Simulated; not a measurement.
Program: an electronic-structure code.

Input file:

```yaml
crystal:
  periodic: [false, false, false]
  atoms:
    - { symbol: "N", position_ang: [-1.001453, 1.423996, 0.109178] }
    - { symbol: In, position_ang: [0.124076, -0.216828, -0.146153] }
    - { symbol: S, position_ang: [1.97284, -0.879891, 1.186351] }
    - { symbol: Br, position_ang: [-0.267361, -1.537589, -2.19697] }
    - { symbol: H, position_ang: [-1.1316, 1.740492, 1.077605] }
    - { symbol: H, position_ang: [-1.905296, 1.403203, -0.37903] }
    - { symbol: H, position_ang: [2.208784, -1.933374, 0.34903] }
basis:
  gaussian: { orbitals: def2-SVP }
hamiltonian:
  xc: lda
neb:
  order_check: false
  images: 9
  f_tol: 0.05
  max_iterations: 8
  initial_path: idpp
  max_displacement: 0.02
  optimiser: lbfgs
  final_atoms:
    - { symbol: "N", position: [-1.27665014, 1.1392136, 0.34006588] }
    - { symbol: In, position: [0.10956409, -0.23157988, -0.13426899] }
    - { symbol: S, position: [1.92444892, -0.9300438, 1.22629144] }
    - { symbol: Br, position: [-0.25272028, -1.52488464, -2.207864] }
    - { symbol: H, position: [-0.96557704, 1.91355406, 0.93865942] }
    - { symbol: H, position: [-1.80942815, 1.50321833, -0.45945081] }
    - { symbol: H, position: [2.2703526, -1.86946866, 0.29657806] }
```

Run as:

```bash
$ dft run input.yaml --threads 2 --pin off --max-ram 3072MiB --backend cpu --events-out ev --progress --plain --runs-dir out
```

**Question.** What happens when this is run?

**Answer.** The input was rejected before any iteration.

```
Error: 7 input errors — fix all and re-run
  1. invalid value for `neb.final_atoms`: atom 0 takes position alone, and under basis.gaussian position_ang alone
  2. invalid value for `neb.final_atoms`: atom 1 takes position alone, and under basis.gaussian position_ang alone
  3. invalid value for `neb.final_atoms`: atom 2 takes position alone, and under basis.gaussian position_ang alone
  4. invalid value for `neb.final_atoms`: atom 3 takes position alone, and under basis.gaussian position_ang alone
  5. invalid value for `neb.final_atoms`: atom 4 takes position alone, and under basis.gaussian position_ang alone
  6. invalid value for `neb.final_atoms`: atom 5 takes position alone, and under basis.gaussian position_ang alone
  7. invalid value for `neb.final_atoms`: atom 6 takes position alone, and under basis.gaussian position_ang alone
```

The LDA/def2-SVP path search behind this (7 atoms in its input) lasted 0.03 s of wall time on 2 threads of Arm Neoverse V1. The host was shared, and the program was a development build.
